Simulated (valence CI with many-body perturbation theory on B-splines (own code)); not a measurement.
# Fr XLVI: one-electron terms

Calculated by valence CI with perturbative core correlation (CI+MBPT): six valence electrons over a frozen Dirac-Fock core [Kr], radial functions for each j: 7 s, 7 p, 8 d, 6 f, 4 g, 1 h, with the one-electron correlation potential Σ1, the two-electron term Σ2, the three-electron term Σ3, Breit, model QED; selected CI, second order for the rest, scaled by the run's own slope (own B-spline code, finite nucleus).

No measured spectrum was set against this ion. As an estimate, large intervals hold to a few tenths of a per cent, small ones and those within an open d or f shell to about a per cent. Among the levels kept, up to 690 cm⁻¹ of a level comes from second order outside the variational space, and about a tenth of that is noise between levels of different J, which matters for small intervals. The list stops below the first excitations out of the core. Only levels of the ground parity were solved; by the run's estimate the other parity begins above the list, which can be wrong where configurations are misplaced.

These are the spectroscopic orbitals of the CI (the correlating ones are not listed), shaped by the core and the other valence electrons. h is the expectation value of the core's Dirac-Fock operator, without the valence repulsion; Σ1 is computed up to l = 3 at one energy for each symmetry, that of its lowest orbital but kept below the first core excitation, so for empty shells it is not the orbital's own correlation shift; Breit and QED include the response of the core, and the two lowest orbitals of each symmetry also the frequency dependence of Breit exchange, which makes a step in that column.

| Orbital | h (hartree) | Σ1 (cm⁻¹) | Breit (cm⁻¹) | QED (cm⁻¹) | ⟨r⟩ (bohr) |
| --- | --- | --- | --- | --- | --- |
| 5s1/2 | -70.844 | -11855 | 9642 | 7321 | 0.5707 |
| 6s1/2 | -46.356 | -4773 | 5154 | 3976 | 0.8722 |
| 7s1/2 | -32.722 | -2499 | 3001 | 2363 | 1.241 |
| 5p1/2 | -68.359 | -12120 | 14710 | 580 | 0.5745 |
| 6p1/2 | -45.003 | -5024 | 8055 | 327 | 0.8816 |
| 7p1/2 | -31.906 | -2670 | 4734 | 198 | 1.257 |
| 5p3/2 | -64.769 | -10114 | 7896 | 1068 | 0.6093 |
| 6p3/2 | -43.082 | -4396 | 4431 | 605 | 0.9227 |
| 7p3/2 | -30.756 | -2383 | 2981 | 369 | 1.305 |
| 4d3/2 | -101.89 | -24265 | 16300 | -1343 | 0.3355 |
| 5d3/2 | -60.985 | -11507 | 7079 | -474 | 0.6039 |
| 6d3/2 | -41.006 | -5297 | 3825 | -246 | 0.9334 |
| 4d5/2 | -100.19 | -23029 | 10065 | -492 | 0.3426 |
| 5d5/2 | -60.222 | -11249 | 4473 | -118 | 0.6125 |
| 6d5/2 | -40.589 | -5156 | 2442 | -56.2 | 0.9437 |
| 4f5/2 | -90.957 | -48699 | 5286 | -1250 | 0.3127 |
| 5f5/2 | -56.222 | -11170 | 2399 | -453 | 0.5986 |
| 4f7/2 | -90.465 | -41588 | 1437 | -905 | 0.3157 |
| 5f7/2 | -55.992 | -10710 | 799 | -305 | 0.6018 |
| 5g7/2 | -52.998 |  | -82.2 | -208 | 0.5599 |
| 5g9/2 | -52.915 |  | -481 | -147 | 0.5614 |

Among the shells of the start configuration 4d6, Σ1 is largest in size for 4d3/2, where it is 0.11 % of h.

Lowest root of each symmetry, sizes in configuration state functions:

```json
{"J": "0", "Parity": "even", "Roots": "5", "Reference": "76", "Variational": "26876", "Second order": "549336", "Change by selected CI (cm⁻¹)": "-16525", "Change by second order (cm⁻¹)": "-40"}
{"J": "1", "Parity": "even", "Roots": "4", "Reference": "168", "Variational": "32977", "Second order": "1411913", "Change by selected CI (cm⁻¹)": "-14038", "Change by second order (cm⁻¹)": "-118"}
{"J": "2", "Parity": "even", "Roots": "8", "Reference": "273", "Variational": "33269", "Second order": "2155639", "Change by selected CI (cm⁻¹)": "-14480", "Change by second order (cm⁻¹)": "-497"}
{"J": "3", "Parity": "even", "Roots": "6", "Reference": "300", "Variational": "31540", "Second order": "2637533", "Change by selected CI (cm⁻¹)": "-13206", "Change by second order (cm⁻¹)": "-464"}
{"J": "4", "Parity": "even", "Roots": "7", "Reference": "321", "Variational": "32687", "Second order": "2805476", "Change by selected CI (cm⁻¹)": "-13593", "Change by second order (cm⁻¹)": "-593"}
{"J": "5", "Parity": "even", "Roots": "2", "Reference": "272", "Variational": "29741", "Second order": "2246922", "Change by selected CI (cm⁻¹)": "-14410", "Change by second order (cm⁻¹)": "-417"}
{"J": "6", "Parity": "even", "Roots": "2", "Reference": "232", "Variational": "30292", "Second order": "1967986", "Change by selected CI (cm⁻¹)": "-14402", "Change by second order (cm⁻¹)": "-251"}
```

Timing: the calculation behind this took 19 min on one thread of Intel Xeon at 2.3 GHz. The host was shared, so the time is rough.
